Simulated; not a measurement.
All-electron atom: the fermium ion Fm25+ in [Xe] 4f14 5d7. Method: Dirac Kohn-Sham, PBE, spin-unpolarised, spherical densities, point nucleus; open shells are shared between the two j in proportion to 2j + 1; computed with a radial shooting solver on a logarithmic mesh with Libxc functionals.

Radial electron density D(r) = 4 pi r^2 rho(r):

r (bohr),D(r) (e/bohr)
0.000973,36.40
0.001267,49.18
0.00165,65.27
0.002148,84.61
0.002797,106.4
0.003642,128.8
0.004743,148.5
0.006225,161.4
0.008106,163.2
0.01056,154.9
0.01374,143.8
0.0179,143.1
0.0233,161.3
0.03035,188.3
0.03951,196.6
0.05145,175.7
0.06753,161.2
0.08794,183.8
0.1145,191.3
0.1491,146.3
0.1942,126.0
0.2528,144.6
0.3292,112.1
0.4286,59.88
0.5582,43.53
0.7326,26.79
0.954,7.443
1.242,0.7469
1.617,0.02097
2.106,0.0001148

D(r) has 4 maxima, at r = 0.00742, 0.0371, 0.105, 0.255 bohr, and minima at 0.0160, 0.0654, 0.184 bohr, inside which lie 2.13, 10.79, 30.16 electrons.

Time and hardware: the calculation behind this took 0.18 s of wall time on one thread (processor not recorded).
